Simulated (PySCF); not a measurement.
## Radial density of Am (americium, neutral)

r2SCAN, [Rn] 5f7 7s2, high-spin 8S determinant. Calculation: PySCF 2.14, in cc-pVDZ-X2C (9s8p6d4f1g, 100 functions); scalar relativity by spin-free X2C-1e.

```tsv
r (bohr)	4πr²ρ (e/bohr)	4πr²(ρα − ρβ)
0.0110	133.9	0.0016
0.0185	123.0	0.0037
0.0311	174.7	0.0061
0.0524	170.4	0.0059
0.0881	161.9	0.1373
0.148	150.4	0.8606
0.249	128.3	1.4165
0.419	70.21	0.0215
0.705	40.82	4.2362
1.19	16.94	5.5743
1.99	5.546	1.4752
3.35	0.9880	0.1763
5.64	0.2664	-0.0204
9.49	0.01015	-0.0051
```

Densities and radii are taken from the X2C orbitals without a picture-change correction, which distorts them close to the nucleus.

Spin-orbit coupling, which splits the p, d and f shells strongly at this Z, is absent.

**Question.** Where is the radial spin density 4πr²(ρα − ρβ) most negative, and why is it negative at all?

**Answer.** Around r = 5.64 bohr, down to -0.0204 e/bohr: exchange with the open shell polarises the paired shells in an unrestricted calculation.
